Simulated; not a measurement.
Values are calculated unless marked as measured or tabulated.
All-electron atom: Mc in [Rn] 5f14 6d10 7s2 7p3 (a chosen configuration; the ground configuration is not known).

Code: a radial shooting solver on a logarithmic mesh with Libxc functionals. Model: non-relativistic Kohn-Sham, exchange-only LDA, spin-polarised, spherical densities, point nucleus; open shells are filled with parallel spins first (spin-orbit coupling, left out, can overturn this in heavy ions); relativity is left out, which matters for an element this heavy.

Energy parts (eV):
| part | energy |
|---|---|
| total | -1185435.26 |
| kinetic | 1185435.26 |
| electron-nucleus | -2808186.90 |
| Hartree | 453645.29 |
| exchange | -16328.92 |

Orbitals (lengths in bohr, moments of r in powers of bohr; r(max) is where P^2 peaks):
orbital  occ.  eigenvalue (eV)       <r^4>    r(max)      <r>   <1/r>
1s up       1        -159590.1   1.334e-07  0.008728  0.01313   114.4
1s down     1        -159590.1   1.334e-07  0.008728  0.01313   114.4
2s up       1        -28979.78  0.00002014   0.04695  0.05453   27.38
2s down     1        -28979.77  0.00002014   0.04695  0.05453   27.38
2p up       3        -28245.79  0.00001233   0.03622  0.04586   27.44
2p down     3        -28245.77  0.00001233   0.03622  0.04586   27.44
3s up       1        -7888.112   0.0006051    0.1252   0.1335   10.99
3s down     1        -7888.102   0.0006051    0.1252   0.1335   10.99
3p up       3        -7509.853   0.0005133    0.1168   0.1259   10.97
3p down     3        -7509.841   0.0005133    0.1168   0.1259   10.97
3d up       5        -6800.181   0.0003132   0.09014   0.1082   10.95
3d down     5        -6800.171   0.0003132   0.09014   0.1082   10.95
4s up       1        -2267.343     0.01002    0.2656   0.2745   5.197
4s down     1        -2267.327     0.01002    0.2656   0.2745   5.197
4p up       3        -2079.152    0.009850    0.2608   0.2711   5.136
4p down     3        -2079.135    0.009850    0.2608   0.2711   5.136
4d up       5        -1724.214    0.009184    0.2466   0.2618   5.018
4d down     5        -1724.198    0.009184    0.2466   0.2618   5.018
4f up       7        -1222.874    0.007191    0.2010   0.2399   4.849
4f down     7        -1222.859    0.007191    0.2010   0.2399   4.849
5s up       1        -575.9471      0.1370    0.5158   0.5319   2.593
5s down     1        -575.9167      0.1370    0.5158   0.5319   2.593
5p up       3        -492.2049      0.1518    0.5225   0.5428   2.515
5p down     3        -492.1727      0.1518    0.5225   0.5428   2.515
5d up       5        -339.0148      0.1922    0.5360   0.5683   2.348
5d down     5        -338.9788      0.1922    0.5360   0.5683   2.348
5f up       7        -140.2072      0.3349    0.5616   0.6311   2.040
5f down     7        -140.1622      0.3347    0.5616   0.6310   2.040
6s up       1        -103.5854       2.402     1.020    1.086   1.210
6s down     1        -103.4921       2.392     1.020    1.086   1.210
6p up       3         -74.2876       3.287     1.075    1.165   1.120
6p down     3         -74.1690       3.255     1.075    1.164   1.122
6d up       5         -26.9964       8.551     1.238    1.431  0.9030
6d down     5         -26.6750       8.072     1.236    1.417  0.9099
7s up       1          -9.9860       109.5     2.387    2.749  0.4540
7s down     1          -8.0789       104.5     2.335    2.699  0.4659
7p up       3          -4.4466       284.3     2.833    3.405  0.3651
7p down     0          -2.3361       364.6     2.771    3.484  0.3638

The highest occupied level is 7p up at -4.447 eV. Spin moment in Bohr magnetons: 3. The spin density at the nucleus is -3.182 e/bohr^3 (1s -0.061, 2s 0.008, 3s 0.012, 4s -0.004, 5s -0.025, 6s -0.164, 7s -2.949). Summed over all electrons, <r^2> = 106.5 bohr^2, which gives a Langevin (diamagnetic) susceptibility term of -84.4 x 10^-6 cm^3/mol. The density falls to 0.001 e/bohr^3 at r = 5.14 bohr. The electron density at the nucleus is 1.105e+06 e/bohr^3.

Run time: the run behind this took 0.35 s on one thread (processor not recorded).
